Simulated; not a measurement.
Correlation energies from several functionals, in hartree. Species: Bk4+ [Rn] 5f7; Pd [Kr] 4d10; Zn+ [Ar] 3d10 4s1. Calculated with a radial shooting solver on a logarithmic mesh with Libxc functionals: non-relativistic Kohn-Sham, exchange-only LDA, spin-polarised, spherical densities, point nucleus. Every spin shell is full or empty, so the densities are truly spherical. Functionals are evaluated on that one density, not self-consistently.

PW92: Bk4+ -10.083; Pd -4.3376; Zn+ -2.6047
VWN5: Bk4+ -10.123; Pd -4.3566; Zn+ -2.6173
PZ: Bk4+ -10.087; Pd -4.3355; Zn+ -2.5998
Wigner: Bk4+ -4.9888; Pd -2.4549; Zn+ -1.5228
Chachiyo: Bk4+ -9.9732; Pd -4.2783; Zn+ -2.5647
PBE: Bk4+ -6.0042; Pd -2.4092; Zn+ -1.3731
LYP: Bk4+ -5.1595; Pd -2.3141; Zn+ -1.3959
P86: Bk4+ -6.7287; Pd -2.7305; Zn+ -1.5577
PW91: Bk4+ -6.4353; Pd -2.6025; Zn+ -1.4920
AM05: Bk4+ -9.5426; Pd -4.0333; Zn+ -2.3997
OP (B88): Bk4+ -5.0859; Pd -2.2444; Zn+ -1.3474
r2SCAN: Bk4+ -6.0657; Pd -2.4311; Zn+ -1.3984
B95: Bk4+ -7.5366; Pd -2.9180; Zn+ -1.6445
Tao-Mo: Bk4+ -5.8908; Pd -2.3244; Zn+ -1.3094

Run times: 3 timed runs behind this took 0.37 to 0.62 s of wall time each, on one thread (processor not recorded).
